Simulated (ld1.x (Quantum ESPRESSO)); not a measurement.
## Building the ultrasoft potential for Co (PW91, scalar-relativistic).

| Property | Result |
| --- | --- |
| Element | cobalt |
| Generator | ld1.x (Quantum ESPRESSO) 7.5 |
| Type | ultrasoft |
| Functional | PW91 |
| Relativity | scalar-relativistic |
| Frozen core | [Ar] |
| Valence charge | 9 |
| Reference configuration | 3d7 4s1 4p1 |
| Partial waves | 4s (bound): rcut 2.00, rcutus 2.40 bohr; 4s channel at 3.15 Ry: rcut 2.00, rcutus 2.40 bohr; 4p (bound): rcut 2.40, rcutus 3.25 bohr; 4p channel at 0.65 Ry: rcut 2.40, rcutus 3.25 bohr; 3d (bound): rcut 1.40, rcutus 1.85 bohr; 3d channel at 0.05 Ry: rcut 1.40, rcutus 1.85 bohr |
| Local potential | all-electron potential smoothed inside 1.85 bohr (lloc = -1) |
| Core correction | a·sin(br)/r model core, default radius (core density twice the valence density) |
| Augmentation charge | built from norm-conserving waves at rcut, not smoothed further |

Results:

| Item | Value |
| --- | --- |
| Configuration tests | 1 of 7 tests not solved or not reliable; not counted: 3d5 4s0 4p0 (solver errors, printed error -339 eV) |
| Lowest eigenvalue of the overlap operator | 0.44 (s channel) |

A Bessel basis up to 400 Ry misses an occupied level by 0.22 Ry, so cutoffs and ghosts were not judged.

Generation and tests took about 3.2 s on one core of a shared server CPU.
